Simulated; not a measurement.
Values are calculated unless marked as measured or tabulated.
Hg III, configuration [Xe] 4f14 5d10 (the NIST ground configuration). Code: a radial shooting solver on a logarithmic mesh with Libxc functionals. Model: scalar-relativistic Kohn-Sham, PBEsol, spin-polarised, spherical densities, point nucleus.

Radial electron density D(r) = 4 pi r^2 rho(r):

| r (bohr) | D(r) (e/bohr) |
|---|---|
| 0.001782 | 24.88 |
| 0.002074 | 30.36 |
| 0.002415 | 36.77 |
| 0.002789 | 43.71 |
| 0.003247 | 51.94 |
| 0.00378 | 60.97 |
| 0.004365 | 70.06 |
| 0.005082 | 79.88 |
| 0.005916 | 89.42 |
| 0.006832 | 97.61 |
| 0.007954 | 104.7 |
| 0.009186 | 109.2 |
| 0.01069 | 111.2 |
| 0.01245 | 110.3 |
| 0.01438 | 107.2 |
| 0.01674 | 102.8 |
| 0.01949 | 99.26 |
| 0.0225 | 98.78 |
| 0.0262 | 103.2 |
| 0.0305 | 113.3 |
| 0.03522 | 126.6 |
| 0.041 | 140.7 |
| 0.04736 | 149.3 |
| 0.05513 | 149.5 |
| 0.06418 | 140.2 |
| 0.07412 | 127.5 |
| 0.08629 | 118.2 |
| 0.1005 | 119.5 |
| 0.116 | 129.5 |
| 0.1351 | 139.4 |
| 0.156 | 137.2 |
| 0.1816 | 118.8 |
| 0.2114 | 93.88 |
| 0.2441 | 78.99 |
| 0.2842 | 79.71 |
| 0.3309 | 89.08 |
| 0.3821 | 91.78 |
| 0.4448 | 80.47 |
| 0.5178 | 59.80 |
| 0.598 | 41.50 |
| 0.6962 | 29.71 |
| 0.8041 | 24.86 |
| 0.9361 | 22.17 |
| 1.09 | 18.85 |
| 1.258 | 14.68 |
| 1.465 | 10.13 |
| 1.706 | 6.322 |
| 1.97 | 3.693 |
| 2.293 | 1.881 |
| 2.67 | 0.8397 |
| 3.083 | 0.3376 |
| 3.589 | 0.1072 |
| 4.145 | 0.02921 |
| 4.826 | 0.005643 |
| 5.618 | 0.0007864 |

D(r) has 4 maxima, at r = 0.0110, 0.0513, 0.142, 0.367 bohr, and minima at 0.0214, 0.0913, 0.260 bohr, inside which lie 1.89, 10.98, 29.99 electrons.

Timing: the run behind this took 0.42 s (wall time) on one thread (processor not recorded).
